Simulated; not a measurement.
Values are calculated unless marked as measured or tabulated.
Neutral fluorine, 9 electrons, occupied as [He] 2s2 2p5.

Code: a radial shooting solver on a logarithmic mesh with Libxc functionals. Model: Dirac Kohn-Sham, OLYP, spin-unpolarised, spherical densities, finite nucleus; open shells fill j = l - 1/2 first; Fermi nuclear charge, rms radius 2.8976 fm.

Energy parts (hartree):
total: -99.81698
kinetic: 99.76914
electron-nucleus: -239.02598
Hartree: 49.74059
exchange-correlation: -10.30073

Orbitals (lengths in bohr, moments of r in powers of bohr; <r^-3> diverges for s and p1/2):
orbital  occ.  eigenvalue (hartree)     <r>  <r^-3>
1s1/2       2             -24.38677  0.1761       -
2s1/2       2              -1.10704  0.9990       -
2p1/2       2              -0.40907   1.103       -
2p3/2       3              -0.40675   1.106   7.730

The highest occupied level is 2p3/2 at -11.068 eV. The electron density at the nucleus is 464.8 e/bohr^3. For comparison, the ionisation energy in NIST's Atomic Spectra Database is 17.423 eV (measured). In exact Kohn-Sham theory the highest level is minus the ionisation energy, but local and semilocal functionals leave it too shallow, through self-interaction and a potential that decays too fast; potentials with the right tail come closer.

Beside tabulated values, note that spin-unpolarised runs miss the spin-polarisation part of the exchange energy of open shells.

Time and hardware: the calculation behind this took 0.05 s (wall time) on one thread (processor not recorded).
